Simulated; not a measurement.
K3+, configuration [Ne] 3s2 3p4.

All-electron calculation, non-relativistic Kohn-Sham, AM05, spin-polarised, spherical densities, point nucleus; open shells are filled with parallel spins first. Program: a radial shooting solver on a logarithmic mesh with Libxc functionals.

Energy parts (eV):
part                      energy
total                 -16200.047
kinetic                16176.941
electron-nucleus      -37848.451
Hartree                 6305.791
exchange-correlation    -834.328

Orbitals (lengths in bohr, moments of r in powers of bohr; r(90%) holds 90 % of the orbital's charge):
| orbital | occ. | eigenvalue (eV) | r(90%) |
|---|---|---|---|
| 1s up | 1 | -3539.234 | 0.146 |
| 1s down | 1 | -3538.638 | 0.146 |
| 2s up | 1 | -392.0204 | 0.608 |
| 2s down | 1 | -391.4603 | 0.607 |
| 2p up | 3 | -322.3856 | 0.580 |
| 2p down | 3 | -321.6165 | 0.579 |
| 3s up | 1 | -73.0261 | 1.79 |
| 3s down | 1 | -70.1593 | 1.80 |
| 3p up | 3 | -55.8434 | 1.95 |
| 3p down | 1 | -53.1150 | 1.98 |

The highest occupied level is 3p down at -53.115 eV. The electron density at the nucleus is 4526 e/bohr^3.

Timing: the calculation behind this took 0.15 s (wall time) on one thread (processor not recorded).
